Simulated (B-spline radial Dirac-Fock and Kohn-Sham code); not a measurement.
**The K-LL Auger spectrum of Ac³⁺**

System: Ac³⁺, configuration 1s2 2s2 2p6 3s2 3p6 3d10 4s2 4p6 4d10 4f14 5s2 5p6 5d10 6s2 6p6, inside a Watson sphere of charge -3 and radius 2.4 Å (a model of the Madelung potential; inside it an electron's potential energy is raised by 18.0 eV).

Model: Dirac-Fock (average of configuration) total-energy differences with a finite nucleus, the Breit interaction including its frequency dependence, and self-energy and vacuum-polarisation corrections. Program: a radial finite-basis atomic code. The two-hole levels come from diagonalising the Coulomb interaction among the jj configurations; intensities are independent-particle Coulomb rates. Kinetic energies are from the vacuum level. Correlation and solid-state effects are left out. The rates lack the Breit term, which in heavy atoms raises K-L1L1 and K-L1L2. Labels follow the leading weight; the literature often keeps the label of the LS limit.

| kinetic energy (eV) | J | leading jj holes (weight) | leading LS term (weight) | intensity (%) |
| --- | --- | --- | --- | --- |
| 66725.2 | 0 | L1L1 (1.00) | ¹S0 (1.00) | 14.9 |
| 67497.1 | 1 | L1L2 (1.00) | ³P1 (0.64) | 21.1 |
| 67549.4 | 0 | L1L2 (1.00) | ³P0 (1.00) | 3.6 |
| 68177.8 | 0 | L2L2 (1.00) | ³P0 (0.66) | 2.4 |
| 70690.2 | 1 | L1L3 (1.00) | ¹P1 (0.64) | 11.1 |
| 70794.6 | 2 | L1L3 (1.00) | ³P2 (1.00) | 3.1 |
| 71453.2 | 2 | L2L3 (1.00) | ¹D2 (0.67) | 32.7 |
| 71484.4 | 1 | L2L3 (1.00) | ³P1 (1.00) | 0.2 |
| 74646.2 | 0 | L3L3 (1.00) | ¹S0 (0.66) | 1.1 |
| 74709.4 | 2 | L3L3 (1.00) | ³P2 (0.67) | 9.7 |

The strongest line, by its leading LS label ¹D2, lies at 71453.2 eV. The mean weight of the leading component is 1.00 in jj and 0.79 in LS coupling, so jj labels describe these levels better.

Values without a named source are computed, but for edge energies of neutral atoms, which are taken from tables.
